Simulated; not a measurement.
Species: Ga IV. Configuration: [Ne] 3s1 3p6 3d10 4s1 (not the ground configuration). Calculated with a radial shooting solver on a logarithmic mesh with Libxc functionals: scalar-relativistic Kohn-Sham, LDA (Slater exchange, Perdew-Wang correlation), spin-polarised, spherical densities, finite nucleus; open shells are filled with parallel spins first; Fermi nuclear charge, rms radius 3.9973 fm.

X-ray form factor f0, the Fourier transform of the density (f0(0) = 28):

| sin(theta)/lambda (1/angstrom) | f0 (electrons) |
|---|---|
| 0.05 | 27.726 |
| 0.1 | 26.946 |
| 0.15 | 25.773 |
| 0.2 | 24.344 |
| 0.25 | 22.783 |
| 0.3 | 21.182 |
| 0.4 | 18.086 |
| 0.5 | 15.323 |
| 0.6 | 12.997 |
| 0.8 | 9.688 |
| 1 | 7.776 |
| 1.25 | 6.453 |
| 1.5 | 5.597 |
| 2 | 4.205 |

Timing: the calculation behind this took 0.14 s of wall time on one thread (processor not recorded).
